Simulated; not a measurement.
U65+, configuration [Ar] 3d9.

All-electron calculation, scalar-relativistic Kohn-Sham, r2SCAN, spin-polarised, spherical densities, finite nucleus; open shells are filled with parallel spins first (spin-orbit coupling, left out, can overturn this in heavy ions); meta-GGA in the generalised Kohn-Sham scheme; Fermi nuclear charge, rms radius 5.8571 fm. Program: a radial shooting solver on a logarithmic mesh with Libxc functionals.

Energy parts (hartree):
| part | energy |
|---|---|
| total | -24047.6180 |
| kinetic | 28817.7294 |
| electron-nucleus | -55993.3314 |
| Hartree | 3435.6717 |
| exchange-correlation | -307.6877 |

Orbitals (lengths in bohr, moments of r in powers of bohr; r(max) is where P^2 peaks; r(90%) holds 90 % of the orbital's charge):
| orbital | occ. | eigenvalue (hartree) | r(90%) | <r^4> | <1/r> | r(max) |
|---|---|---|---|---|---|---|
| 1s up | 1 | -4423.953 | 0.0253 | 1.960e-07 | 122.6 | 0.008128 |
| 1s down | 1 | -4423.953 | 0.0253 | 1.960e-07 | 122.6 | 0.008128 |
| 2s up | 1 | -954.3969 | 0.0893 | 0.00002647 | 29.00 | 0.04823 |
| 2s down | 1 | -954.1298 | 0.0892 | 0.00002645 | 29.01 | 0.04822 |
| 2p up | 3 | -819.8591 | 0.0870 | 0.00002394 | 24.23 | 0.04118 |
| 2p down | 3 | -819.6342 | 0.0869 | 0.00002391 | 24.23 | 0.04117 |
| 3s up | 1 | -347.7687 | 0.211 | 0.0008429 | 10.97 | 0.1349 |
| 3s down | 1 | -347.4758 | 0.211 | 0.0008441 | 10.97 | 0.1349 |
| 3p up | 3 | -309.6523 | 0.219 | 0.0009643 | 9.644 | 0.1369 |
| 3p down | 3 | -309.3629 | 0.219 | 0.0009661 | 9.637 | 0.1369 |
| 3d up | 5 | -278.5753 | 0.204 | 0.0007043 | 8.941 | 0.1112 |
| 3d down | 4 | -278.1981 | 0.204 | 0.0007064 | 8.937 | 0.1113 |

The highest occupied level is 3d down at -7570.2 eV. Spin moment in Bohr magnetons: 1. The electron density at the nucleus is 6.71e+06 e/bohr^3 (large components only). For comparison, the ionisation energy in NIST's Atomic Spectra Database is 7550 eV (theoretical). In exact Kohn-Sham theory the highest level is minus the ionisation energy; the functional's error, spin-orbit coupling or QED terms that a run lacks, the filling of open shells and the uncertainty of a tabulated value can all part the two. Summed over all electrons, <r^2> = 0.4113 bohr^2, which gives a Langevin (diamagnetic) susceptibility term of -0.326 x 10^-6 cm^3/mol. The density falls to 0.001 e/bohr^3 at r = 0.51 bohr.

The calculation behind this took 0.13 s (wall time) on one thread (processor not recorded).
